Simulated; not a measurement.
The numbers below are computed, except where a source is named.
Bh, configuration [Rn] 5f12 6d7.5 7s1.5 (fractional occupations, a model configuration). Code: a radial shooting solver on a logarithmic mesh with Libxc functionals. Model: scalar-relativistic Kohn-Sham, PBE, spin-unpolarised, spherical densities, finite nucleus; Fermi nuclear charge, rms radius 5.97 fm (estimated from 0.836 A^(1/3) + 0.57 fm).

Normalised radial functions P(r) = r R(r), r in bohr:

r,5p,7s
0.0005508,0.0044,0.0300
0.0008759,0.0090,0.0385
0.001404,0.0186,0.0479
0.002251,0.0379,0.0562
0.003609,0.0758,0.0594
0.005787,0.1463,0.0503
0.009203,0.2613,0.0208
0.01475,0.4140,-0.0318
0.02365,0.5046,-0.0807
0.03792,0.2960,-0.0584
0.0608,-0.3343,0.0645
0.09747,-0.6586,0.1018
0.155,0.3255,-0.1054
0.2485,0.8588,-0.0712
0.3984,-0.9557,0.2240
0.6388,-1.4554,-0.1569
1.024,-0.3669,-0.2379
1.629,-0.0187,0.4398
2.611,-0.0001,0.6746
4.186,0.0000,0.3401
6.711,0.0000,0.0677

5p: eigenvalue -404.15 eV, 3 radial nodes at r = 0.0486, 0.139, 0.322 bohr, <r> = 0.568 bohr, 90 % of the charge inside 0.804 bohr. 7s: eigenvalue -7.413 eV, 6 radial nodes at r = 0.0113, 0.0488, 0.126, 0.273, 0.559, 1.23 bohr, <r> = 2.80 bohr, 90 % of the charge inside 4.14 bohr.

Time and hardware: the run behind this took 0.16 s of wall time on one thread (processor not recorded).
